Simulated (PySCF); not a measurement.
## From orbital energies to the Hartree-Fock energy

System: protonated oxirane (ethylene oxide with a proton on the oxygen), C$_{2}$H$_{5}$O, charge +1, singlet, geometry from GFN2-xTB. Level: HF/cc-pVDZ (PySCF). Sums are taken with unrounded values, so a last digit can differ.

Occupied orbital energies (Eh, each doubly occupied): -20.93897, -11.55803, -11.55721, -1.77875, -1.28309, -1.13488, -1.04562, -0.96614, -0.87249, -0.82885, -0.79136, -0.75037. One-electron energy -365.74176 Eh, nuclear repulsion 83.18910 Eh.

Q: Work out the total energy, and say why twice the sum of orbital energies isn't the electronic energy.

A: Twice the sum of the occupied levels is -107.01152 Eh. It holds the one-electron energy once and the electron-electron energy twice, since each pair is counted from both sides: 2Σε = E1 + 2 E2. So E2 = (-107.01152 - (-365.74176))/2 = 129.36512 Eh, and E = E1 + E2 + E_nuc = -153.18754 Eh. PySCF's converged energy is -153.18753 Eh.
